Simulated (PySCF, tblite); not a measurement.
Isomers of C3H7FO2Si2, one GFN2-xTB conformer each. Single-point energies are computed at PBE0/pcSseg-1 (PySCF, gas phase, no added dispersion term), electronic only.

Question: Rank them by PBE0/pcSseg-1 energy, lowest first (kJ/mol).
A. `[F:1][C:2]1=[CH:3][C@@H:4]([O:5][SiH3:6])[O:7][SiH2:8]1` with C3–C4–O5–Si6 85°
B. `[CH2:1]=[CH:2][Si@:3]([OH:4])([CH:5]=[O:6])[SiH2:7][F:8]` with C1–C2–Si3–O4 -2°, C2–Si3–O4–H -88°, C2–Si3–C5–O6 116°, C2–Si3–Si7–F8 61°
C. `[CH2:1]=[CH:2][C@@H:3]1[O:4][Si@H:5]([F:6])[O:7][SiH2:8]1` with C1–C2–C3–O4 16°
D. `[CH3:1][O:2][Si@@H:3]1[CH:4]=[C:5]([F:6])[SiH2:7][O:8]1` with C1–O2–Si3–C4 173°

Answer: C (0.0), D (153.2), B (259.9), A (346.4).

As drawn, the lowest has an Si–F bond, which the highest lacks. GFN2-xTB itself gives, in the same order: 0.0, 193.9, 424.1, 246.4. Both levels put the same isomer lowest; measured from each level's own lowest isomer, the values differ by up to 164.2 kJ/mol (C=C[Si@](O)(C=O)[SiH2]F: 424.1 against 259.9).

Q: Which frontier levels, dipoles and rotational constants go with these structures?

A: 
| SMILES | HOMO (eV, PBE0/pcSseg-1) | LUMO (eV) | dipole (D) | A, B, C (MHz) |
| --- | --- | --- | --- | --- |
| C=C[C@@H]1O[Si@H](F)O[SiH2]1 | -7.31 | -0.18 | 2.56 | 1965, 1412, 1002 |
| CO[Si@@H]1C=C(F)[SiH2]O1 | -7.92 | -0.57 | 1.80 | 2854, 927.2, 770.6 |
| C=C[Si@](O)(C=O)[SiH2]F | -7.02 | -1.87 | 1.75 | 1528, 1009, 804.6 |
| FC1=C[C@@H](O[SiH3])O[SiH2]1 | -7.94 | -0.43 | 0.77 | 2373, 999.8, 893.4 |

Q: What happens when harmonic zero-point energies from GFN2-xTB frequencies are added?

A: 
```json
{"SMILES": "C=C[C@@H]1O[Si@H](F)O[SiH2]1", "ZPE (kJ/mol)": "252.7", "electronic (kJ/mol)": "0.0", "with ZPE (kJ/mol)": "0.0"}
{"SMILES": "CO[Si@@H]1C=C(F)[SiH2]O1", "ZPE (kJ/mol)": "249.7", "electronic (kJ/mol)": "153.2", "with ZPE (kJ/mol)": "150.1"}
{"SMILES": "C=C[Si@](O)(C=O)[SiH2]F", "ZPE (kJ/mol)": "241.9", "electronic (kJ/mol)": "259.9", "with ZPE (kJ/mol)": "249.0"}
{"SMILES": "FC1=C[C@@H](O[SiH3])O[SiH2]1", "ZPE (kJ/mol)": "237.5", "electronic (kJ/mol)": "346.4", "with ZPE (kJ/mol)": "331.2"}
```

The zero-point energies span 15.2 kJ/mol. The order is unchanged.

Wall time of the runs with 15 atoms in the input: PBE0/pcSseg-1 NMR shielding in PySCF (4 runs), 31 to 47 s each. They ran on one thread of Arm Neoverse N1 or Arm Neoverse V1. The hosts were shared with other jobs, which can slow a run.
